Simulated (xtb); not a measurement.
HBN, doublet, from a rough starting geometry.

xtb was given this input:
```
$ xtb mol.xyz --gfn 2 --uhf 1 --opt vtight --json

# file mol.xyz
3

B     -0.05109576    -0.00449200    -0.02297973
N      1.19335998    -0.02497381    -0.00856401
H     -1.19299281     0.02482007    -0.03234865
```

### Question
What does this run give for the dipole moment, total energy at the end of the optimisation?

### Answer

* **dipole moment**: 2.06 D
* **total energy at the end of the optimisation**: -4.5483 Eh
